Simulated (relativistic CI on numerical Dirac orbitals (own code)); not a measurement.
Electric-dipole lines of Lv¹⁵⁺

Method of calculation: Dirac-Coulomb-Breit CI, orbitals from a KLI potential per configuration, QED by a radiative potential, unscaled Slater integrals (own radial code, finite nucleus).

CI space (outside the closed core [Xe] 4f14 5d10): 5f¹⁴6s²6p⁶6d, 5f¹⁴6s²6p⁶7s, 5f¹⁴6s²6p⁶6f, 5f¹⁴6s²6p⁵6d², 5f¹⁴6s²6p⁶7p, 5f¹⁴6s²6p⁶5g, 5f¹⁴6s²6p⁶6g, 5f¹⁴6s²6p⁵6d6f, 5f¹⁴6s²6p⁶7d, 5f¹⁴6s6p⁶6d², 5f¹⁴6s²6p⁶8s, 5f¹³6s²6p⁶6d5g, 5f¹⁴6s²6p⁵6d7s, 5f¹³6s²6p⁶6d², 5f¹⁴6s²6p⁶8p, 5f¹⁴6s²6p⁵6d6g, 5f¹⁴6s²6p⁶7f, 5f¹⁴6s6p⁶6d6f, 5f¹³6s²6p⁶6d7s, 5f¹⁴6s²6p⁵6d7p, 5f¹⁴6s²6p⁶9s, 5f¹⁴6s²6p⁵6d5g, 5f¹⁴6p⁶6d³, 5f¹⁴6p⁵6d⁴. Double excitations out of closed p, d and f shells are left out; levels of such configurations are missing from the list, as are those of other unlisted configurations, and high levels can miss mixing partners. These lack a partner that the ground configuration has and come out too high: 5f¹⁴6s²6p⁵6d6f, 5f¹³6s²6p⁶6d5g, 5f¹⁴6s²6p⁵6d7s, 5f¹³6s²6p⁶6d², 5f¹⁴6s²6p⁵6d6g.

```tsv
λ vac (nm)	Lower	Upper	A (s⁻¹)	E lower (cm⁻¹)	E upper (cm⁻¹)
8.6309	5f¹⁴6s²6p⁶7s ²S1/2 [3]	5f¹⁴6s²6p⁵6d7s ²P°3/2 [398]	1.70e+12	292547	1451178
8.6389	5f¹⁴6s²6p⁶7s ²S1/2 [3]	5f¹⁴6s²6p⁵6d7s ²P°1/2 [397]	1.90e+12	292547	1450104
8.7800	5f¹⁴6s²6p⁶6d ²D3/2 [1]	5f¹⁴6s²6p⁵6d² ²D°3/2 [159]	9.42e+11	0	1138954
8.7928	5f¹⁴6s²6p⁶6d ²D5/2 [2]	5f¹⁴6s²6p⁵6d² ²F°7/2 [251]	7.09e+11	65905	1203200
8.8126	5f¹⁴6s²6p⁶6d ²D5/2 [2]	5f¹⁴6s²6p⁵6d² ²D°5/2 [247]	7.86e+11	65905	1200641
12.254	5f¹⁴6s²6p⁶6d ²D3/2 [1]	5f¹⁴6s²6p⁵6d7s ²F°5/2 [45]	2.63e+11	0	816068
14.946	5f¹⁴6s²6p⁶6d ²D3/2 [1]	5f¹⁴6s²6p⁶6f ²F°5/2 [32]	4.93e+11	0	669069
15.212	5f¹⁴6s²6p⁶7p ²P°1/2 [4]	5f¹⁴6s²6p⁵6d7p ²D3/2 [126]	4.66e+11	447456	1104827
15.254	5f¹⁴6s²6p⁵6d² ²G°7/2 [8]	5f¹⁴6s²6p⁵6d6f ²G9/2 [185]	1.60e+11	503851	1159421
15.305	5f¹⁴6s²6p⁶7s ²S1/2 [3]	5f¹⁴6s²6p⁵6d7s ²P°3/2 [56]	4.52e+11	292547	945918
15.444	5f¹⁴6s²6p⁵6d² ⁴G°9/2 [11]	5f¹⁴6s²6p⁵6d6f ²H11/2 [250]	2.23e+11	554046	1201552
15.458	5f¹⁴6s²6p⁵6d² ²H°11/2 [15]	5f¹⁴6s²6p⁵6d6f ⁴H13/2 [261]	2.38e+11	566963	1213886
15.633	5f¹⁴6s²6p⁵6d² ²G°9/2 [22]	5f¹⁴6s²6p⁵6d6f ⁴G11/2 [292]	2.78e+11	593475	1233139
15.638	5f¹⁴6s²6p⁶5g ²G9/2 [34]	5f¹⁴6s²6p⁵6d5g ²H°11/2 [358]	3.90e+11	672606	1312092
15.701	5f¹⁴6s²6p⁶6d ²D5/2 [2]	5f¹⁴6s²6p⁵6d² ²P°3/2 [37]	2.99e+11	65905	702827
15.829	5f¹⁴6s²6p⁶6f ²F°5/2 [32]	5f¹⁴6s²6p⁵6d6f ²G7/2 [350]	8.10e+11	669069	1300808
15.904	5f¹⁴6s²6p⁵6d² ²G°9/2 [27]	5f¹⁴6s²6p⁵6d6f ²H11/2 [331]	3.56e+11	636657	1265423
16.000	5f¹⁴6s²6p⁵6d² ⁴G°11/2 [24]	5f¹⁴6s²6p⁵6d6f ²I13/2 [315]	4.32e+11	620893	1245910
16.013	5f¹⁴6s²6p⁶6d ²D5/2 [2]	5f¹⁴6s²6p⁵6d² ²F°7/2 [36]	2.84e+11	65905	690397
16.274	5f¹⁴6s²6p⁵6d² ²F°7/2 [36]	5f¹⁴6s²6p⁵6d6f ²G9/2 [352]	6.51e+11	690397	1304858
```

Terms are leading LS components. Brackets give the number of a level in order of energy, since labels repeat. The list gives strong lines, with weight on those to low levels, without lines whose two gauges differ by over a factor of 2.5, among the lowest 400 of 1133 levels, so that lines to higher ones, which can be the strongest, are missing. Levels whose partners in the same complex of configurations lie outside the list can be far off, and so can their lines. Rates are taken at the computed energies, electric ones in the length gauge.

At this charge energies of transitions that change n are usually good to better than 1 %, and those within a shell (Δn = 0) to a few per cent. Levels and lines within the n = 5 or 6 shells can be off by up to 10 % or somewhat more, and those that change n by about 2 %, since core polarisation is missing.

LS names give the leading component of a level, which can be under half, so a name can repeat, a term be missing and a line seem to break the LS rules.

Timing: the calculation behind this took 2.4 s of wall time on one thread of AMD EPYC 9R45 (Zen 5). The host was shared with other jobs, which can slow a run.
